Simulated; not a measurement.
Results at the PBE0-D4/def2-TZVP geometry: HOMO energy (B3LYP/def2-TZVPP) -6.94 eV; LUMO energy (PBE0/def2-TZVPP) 0.68 eV; LUMO energy (ωB97M-V/def2-TZVPP) 2.02 eV.

Each molecule was computed in one conformer, which needn't be the lowest.

Q: Which molecule gave them?
A. `CNB(C)O`
B. `Cl[SiH]1BCO1`
C. `CC1(O)NCS1`
D. `N[CH]([AlH2])[SiH3]`

A: A. The others give `CC1(O)NCS1`: -6.39, -0.15, 1.88; `Cl[SiH]1BCO1`: -7.60, -2.62, -0.60; `N[CH]([AlH2])[SiH3]`: -6.70, -1.46, 0.12.

B3LYP here is the variant with VWN-RPA as its local correlation; programs differ in this.

Wall-clock times of runs on species here: PBE0-D4/def2-TZVP relaxation (4 runs), 15 to 45 s each. They ran on 2 to 4 threads of various AMD EPYC, Arm Neoverse and Intel Xeon processors, plus one NVIDIA H100 GPU for one of the runs. Shared hosts and GPUs; development build.
